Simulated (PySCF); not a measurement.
What settings do to a single point of Ce(NC)3

The sound run of Ce(NC)3 (singlet in the valence; each metal's 4f electrons, 1 of them, lie in its core potential, out of spins and levels) uses PySCF 2.14.0, RKS r2SCAN, Ce lcecp-1-SVP with ECP47, N def2-SVP, C def2-SVP; non-relativistic Hamiltonian with scalar-relativistic core potentials where named; density fitting; no spin-orbit coupling, grid (50, 194), threshold 1e-8 Eh and 55 cycles, at the relaxed geometry:

```xyz
7

Ce    0.0000    0.0000    0.0000
N     2.3241    0.0000    0.0000
C     3.5152    0.0000    0.0000
N    -1.1620    2.0127    0.0000
C    -1.7576    3.0443    0.0000
N    -1.1620   -2.0127    0.0000
C    -1.7576   -3.0443    0.0000
```

There Ce1 has a Mulliken charge of 1.48 e and the dipole about the centre of mass is 0.00 D. Each run below changes one thing and starts from free metal ions and neutral atoms unless it says otherwise; with 55 cycles, smearing, a level shift and second-order steps follow where DIIS fails, and their cycles count. Energy shifts count from the sound run. On f atoms grids over 110 angular points are at least (60, 302).

```csv
change,outcome,cycles,energy shift (eV),largest force component (eV/Å),charge on Ce1 (e),dipole about the centre of mass (D)
start from a density of up to 30 smeared cycles (not counted),converged,7,0.0000,0.01,1.48,0.00
threshold 0.0001,converged,6,0.0000,0.01,1.48,0.00
```

Task: One further run converged with energy shift (eV) 28.83, largest force component (eV/Å) 16.79, charge on Ce1 (e) 0.89, dipole about the centre of mass (D) 0.00. Which change was it?
A. grid (30, 86)
B. charge changed by +1, spin kept, limit 68 cycles
C. spin (2S) set to 12, limit 56 cycles

Result: C.

Task: And the other changes listed?

Result: 
```tsv
change	outcome	cycles	energy shift (eV)	largest force component (eV/Å)	charge on Ce1 (e)	dipole about the centre of mass (D)
charge changed by +1, spin kept, limit 68 cycles	refused	–	–	–	–	–
grid (30, 86)	converged	9	-0.11	0.12	1.48	0.00
```

Unsound on purpose, so not properties of the compound: spin (2S) set to 12, limit 56 cycles.

Forces carry noise of the integration grid, about 0.01 to 0.03 eV/Å.

No frequency check is given that shows the relaxed geometry to be a minimum. An lcecp potential fixes the number of 4f electrons, so in runs with it no electron can move into or out of that shell.

Timing: 6 of the runs behind this (PySCF; inputs of 7 atoms) needed 5.4 to 35 s of wall time each (median 12 s), on 2 threads of Arm Neoverse V1. The hosts were shared with other jobs.
